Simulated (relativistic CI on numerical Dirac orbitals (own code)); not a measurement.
# Level scheme of Cn LIV

Method of calculation: Dirac-Coulomb-Breit CI, KLI orbitals optimised for each configuration, QED by a radiative potential, unscaled Slater integrals (own radial code, finite nucleus).

CI space (outside the closed core [Ar] 3d10): 4s2.4p6.4d10.4f13, 4s2.4p6.4d9.4f14, 4s2.4p6.4d10.4f12.5s, 4s2.4p6.4d10.4f11.5s2, 4s2.4p6.4d10.4f12.5p, 4s2.4p5.4d10.4f14, 4s2.4p6.4d10.4f11.5s.5p, 4s2.4p6.4d9.4f13.5s, 4s2.4p6.4d10.4f12.5d, 4s2.4p6.4d9.4f12.5s2, 4s2.4p6.4d10.4f11.5s.5d, 4s2.4p6.4d8.4f14.5s, 4s.4p6.4d10.4f14, 4s2.4p6.4d10.4f12.5f, 4s2.4p6.4d9.4f13.5p, 4s2.4p6.4d8.4f14.5p. Levels of other configurations are missing.

The lowest level is 4s2.4p6.4d10.4f13 2F°_7/2, with 100 % of that term; Hund's rules for 4s2.4p6.4d10.4f13 give 2F° with J = 7/2, in agreement.

```
No.      Configuration  Term     J   E (Ry)    %  Next component (%)      jj configuration (%)
  1  4s2.4p6.4d10.4f13   2F°   7/2   0.0000  100                                 4f7/2^7 (100)
  2  4s2.4p6.4d10.4f13   2F°   5/2   2.7991  100                         4f5/2^5 4f7/2^8 (100)
  3        4f12(3H).5s    4H  13/2  31.2291   92                8 2I           4f7/2^6 5s (99)
  4        4f12(3H).5s    2H  11/2  31.3978   62               29 4H           4f7/2^6 5s (99)
  5        4f12(3F).5s    4F   9/2  31.4140   62               35 2G          4f7/2^6 5s (100)
  6        4f12(3F).5s    2F   7/2  31.5233   41               38 2G          4f7/2^6 5s (100)
  7        4f12(1D).5s    2D   5/2  32.0593   52               32 4P           4f7/2^6 5s (99)
  8        4f12(1D).5s    2D   3/2  32.0987   53               22 2P           4f7/2^6 5s (99)
  9        4f12(1S).5s    2S   1/2  33.0715   45               40 4P           4f7/2^6 5s (98)
 10        4f12(3H).5s    4H  11/2  34.0252   69               31 2H  4f5/2^5 4f7/2^7 5s (100)
 11        4f12(3H).5s    4H   9/2  34.0282   72               21 2H  4f5/2^5 4f7/2^7 5s (100)
 12        4f12(3F).5s    4F   7/2  34.1956   64               21 2G  4f5/2^5 4f7/2^7 5s (100)
 13        4f12(1G).5s    2G   9/2  34.2464   38               32 4F  4f5/2^5 4f7/2^7 5s (100)
 14        4f12(3F).5s    4F   5/2  34.3087   65               33 2F  4f5/2^5 4f7/2^7 5s (100)
 15        4f12(3F).5s    2F   7/2  34.3377   55               19 4F  4f5/2^5 4f7/2^7 5s (100)
 16        4f12(3P).5s    4P   5/2  34.8161   55               31 2F   4f5/2^5 4f7/2^7 5s (99)
 17        4f12(3F).5s    4F   3/2  34.8540   37               33 2P   4f5/2^5 4f7/2^7 5s (97)
 18        4f12(1I).5s    2I  13/2  34.9318   92                8 4H   4f5/2^5 4f7/2^7 5s (99)
 19        4f12(1I).5s    2I  11/2  34.9469   91                7 2H   4f5/2^5 4f7/2^7 5s (99)
 20        4f12(3P).5s    4P   3/2  35.1702   65               32 2P   4f5/2^5 4f7/2^7 5s (99)
 21        4f12(3P).5s    2P   1/2  35.2857   68               32 4P  4f5/2^5 4f7/2^7 5s (100)
 22        4f12(3H).5s    4H   7/2  36.8836   70               27 2G  4f5/2^4 4f7/2^8 5s (100)
 23        4f12(3H).5s    2H   9/2  36.9939   47               26 4H  4f5/2^4 4f7/2^8 5s (100)
 24        4f12(1D).5s    2D   3/2  37.4405   43               42 4F   4f5/2^4 4f7/2^8 5s (98)
 25        4f12(1D).5s    2D   5/2  37.4771   42               27 2F   4f5/2^4 4f7/2^8 5s (99)
 26        4f12(1S).5s    2S   1/2  38.7185   55               28 4P   4f5/2^4 4f7/2^8 5s (98)
 27   4s2.4p6.4d9.4f14    2D   5/2  38.7602  100                                 4d5/2^5 (100)
 28        4f12(3H).5p   4G°  11/2  39.6250   55              23 2H°        4f7/2^6 5p1/2 (99)
 29        4f12(3H).5p   2I°  13/2  39.7388   43              26 4I°        4f7/2^6 5p1/2 (99)
 30        4f12(1G).5p   2F°   7/2  39.7974   32              32 4D°       4f7/2^6 5p1/2 (100)
```

Energies count from the lowest computed level; ° marks odd parity. Percentages are summed over parent terms; the parents shown are those of the largest component, closed shells are left out there. Filled j subshells are mostly left out of the jj labels.

The mean weight of the leading LS term, summed over parents, in these 30 levels is 62 %, and that of the leading jj configuration (from the same eigenvectors) 99 %, so jj coupling describes them better and the LS labels are nominal.

At this charge energies of transitions that change n are usually good to better than 1 %, and those within a shell (Δn = 0) to a few per cent.

LS names give the leading component of a level, which can be under half, so a name can repeat, a term be missing and a line seem to break the LS rules.

Time and hardware: the calculation behind this took 1.4 s of wall time on one thread (processor not recorded).
